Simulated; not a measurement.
Trial structure: S4Si, start arrangement: zigzag chain, atoms in the order S-S-S-Si-S.

```xyz
5

S     -0.4270     0.0000    -3.7149
S      0.6405     0.0000    -1.8574
S     -0.4270     0.0000     0.0000
Si     0.6405     0.0000     1.8574
S     -0.4270     0.0000     3.7149
```
Charge 0, spin multiplicity 1.

Method: PBE0-D3(BJ)/def2-TZVP, restricted as run.

After 24 energy evaluations the energy has fallen by 103.2 kcal/mol and the atoms rearrange to a network that is planar, 5 bonds (1 S with 1 neighbour, 3 S with 2 neighbours, 1 Si with 3 neighbours). Against the start: Newly counted as bonds: S1–Si4 (5.67 → 2.10 Å). The end point (C2v): minimum.

Final geometry:
```xyz
5

S      0.3212     1.1621    -1.1578
S      0.0560    -0.7485    -1.9657
S     -0.2852    -1.6436    -0.1067
Si    -0.0203     0.2718     0.7138
S     -0.0716     0.9581     2.5164
```

The multiplicity was held at 1; other spin states were not compared, and one may lie lower. Bonds are judged by distance (1.2 times the sum of covalent radii, 1.32 for bridging hydrogen, 1.5 where pieces are held stiffly; atoms across a flat four-ring of two O, N, S or halogen bridges, and doubly bridged s-block atoms, are not joined).
